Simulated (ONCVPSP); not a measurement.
**Plane-wave convergence, ONCV potential for radium**

Ra, optimised norm-conserving Vanderbilt (ONCV), made with ONCVPSP 4.0.1 (PBE, fully relativistic). Core [Xe] 4f14 5d10, reference 6s2 6p6 6d0.5 7s1.5. Waves: 6s+7s: rc 2.55 bohr, ncon 4, nbas 8, qcut 3.5 1/bohr, 3 projectors, debl 2 Ha; 6p: rc 2.75 bohr, ncon 4, nbas 7, qcut 5.1 1/bohr, 3 projectors, debl 0.8 Ha; 6d: rc 4.00 bohr, ncon 5, nbas 10, qcut 2.1 1/bohr, 3 projectors, debl 0.8 Ha. Local part: polynomial inside 2.00 bohr (lpopt 3, dvloc0 0 Ha). Core correction: none.

Open shells are filled in proportion to 2j + 1.

**Question.** For each optimised wave give the share of its norm inside rc, the residual kinetic energy above qcut (Ha) and the cutoffs (Ha) for errors of 10, 1, 0.1 and 0.01 mHa per electron.

**Answer.**

```json
{"wave": "6s", "norm inside rc": "0.933", "residual KE": "5.1e-04", "10 mHa": "3.4", "1 mHa": "5.6", "0.1 mHa": "21.9", "0.01 mHa": "28.6"}
{"wave": "7s", "norm inside rc": "0.056", "residual KE": "3.3e-04", "10 mHa": "1.7", "1 mHa": "5.2", "0.1 mHa": "9.8", "0.01 mHa": "28.8"}
{"wave": "s projector 3", "norm inside rc": "0.145", "residual KE": "7.9e-03", "10 mHa": "5.9", "1 mHa": "11.2", "0.1 mHa": "23.3", "0.01 mHa": "38.3"}
{"wave": "6p j=3/2", "norm inside rc": "0.803", "residual KE": "3.5e-07", "10 mHa": "4.7", "1 mHa": "7.9", "0.1 mHa": "9.8", "0.01 mHa": "11.1"}
{"wave": "p projector 2 j=3/2", "norm inside rc": "0.151", "residual KE": "1.3e-06", "10 mHa": "3.3", "1 mHa": "8.1", "0.1 mHa": "10.2", "0.01 mHa": "11.7"}
{"wave": "p projector 3 j=3/2", "norm inside rc": "0.151", "residual KE": "6.5e-06", "10 mHa": "6.1", "1 mHa": "9.1", "0.1 mHa": "11.1", "0.01 mHa": "13.0"}
{"wave": "6p j=1/2", "norm inside rc": "0.896", "residual KE": "3.2e-07", "10 mHa": "3.1", "1 mHa": "6.8", "0.1 mHa": "9.3", "0.01 mHa": "10.9"}
{"wave": "p projector 2 j=1/2", "norm inside rc": "0.145", "residual KE": "2.0e-06", "10 mHa": "3.0", "1 mHa": "7.4", "0.1 mHa": "10.1", "0.01 mHa": "11.8"}
{"wave": "p projector 3 j=1/2", "norm inside rc": "0.184", "residual KE": "1.1e-05", "10 mHa": "3.9", "1 mHa": "9.0", "0.1 mHa": "11.2", "0.01 mHa": "13.7"}
{"wave": "6d j=5/2", "norm inside rc": "0.475", "residual KE": "3.6e-03", "10 mHa": "1.8", "1 mHa": "3.1", "0.1 mHa": "19.1", "0.01 mHa": "23.2"}
{"wave": "d projector 2 j=5/2", "norm inside rc": "0.239", "residual KE": "2.5e-02", "10 mHa": "2.6", "1 mHa": "4.3", "0.1 mHa": "9.1", "0.01 mHa": "17.8"}
{"wave": "d projector 3 j=5/2", "norm inside rc": "0.257", "residual KE": "3.3e-01", "10 mHa": "3.3", "1 mHa": "4.4", "0.1 mHa": "14.9", "0.01 mHa": "32.8"}
{"wave": "6d j=3/2", "norm inside rc": "0.534", "residual KE": "5.5e-03", "10 mHa": "2.0", "1 mHa": "5.1", "0.1 mHa": "20.8", "0.01 mHa": "23.8"}
{"wave": "d projector 2 j=3/2", "norm inside rc": "0.247", "residual KE": "3.3e-02", "10 mHa": "2.7", "1 mHa": "4.7", "0.1 mHa": "10.2", "0.01 mHa": "20.8"}
{"wave": "d projector 3 j=3/2", "norm inside rc": "0.259", "residual KE": "3.6e-01", "10 mHa": "3.5", "1 mHa": "5.7", "0.1 mHa": "17.3", "0.01 mHa": "33.5"}
```

The occupied waves need 7.9 Ha and 22 Ha for 1 and 0.1 mHa. Note: no bound ghost flagged; GHOST(+) flagged for d5/2 at 53.7 eV, d3/2 at 78.3 eV, s at 165.0 eV. 1 of 4 tests not solved or not reliable.

Cost: the ONCVPSP run behind this took 8.1 s on one thread (processor not recorded).
